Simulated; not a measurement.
Starting geometry of a relaxation: SbTe3, start arrangement: linear chain, atoms in the order Te-Te-Te-Sb.

```xyz
4

Te     0.0000     0.0000    -4.0257
Te     0.0000     0.0000    -1.3419
Te     0.0000     0.0000     1.3419
Sb     0.0000     0.0000     4.0257
```
Charge 0, spin multiplicity 2.

The numbers are results of PBE0-D3(BJ)/def2-TZVP with def2 ECPs, unrestricted, not measurements.

After 9 energy evaluations the energy has fallen by 15.9 kcal/mol and it ends as a complex of Te2 + SbTe (closest contact Te2···Te3 3.7 Å). Against the start: No longer counted as bonds: Te2–Te3 (2.68 → 3.72 Å). The end point (C∞v) was kept linear by the symmetry of the start and is very flat: its two lowest modes, 8i and 7i cm⁻¹, are too small to tell a minimum from a shallow saddle.

Final geometry:
```xyz
4

Te     0.0000     0.0000    -4.4027
Te     0.0000     0.0000    -1.8549
Te     0.0000     0.0000     1.8668
Sb     0.0000     0.0000     4.3908
```

Another start of this set ends 39.2 kcal/mol lower at this level ([Sb]1[Te][Te][Te]1; C2v). <S²> is 1.75 against 0.75 for a pure state, so the energy is that of a mixture of spin states. Spin–orbit coupling is left out, which matters for heavy atoms. The multiplicity was held at 2; other spin states were not compared, and one may lie lower. Which piece holds the spin is not read from the run. Bonds are judged by distance (1.2 times the sum of covalent radii, 1.32 for bridging hydrogen, 1.5 where pieces are held stiffly; atoms across a flat four-ring of two O, N, S or halogen bridges, and doubly bridged s-block atoms, are not joined).
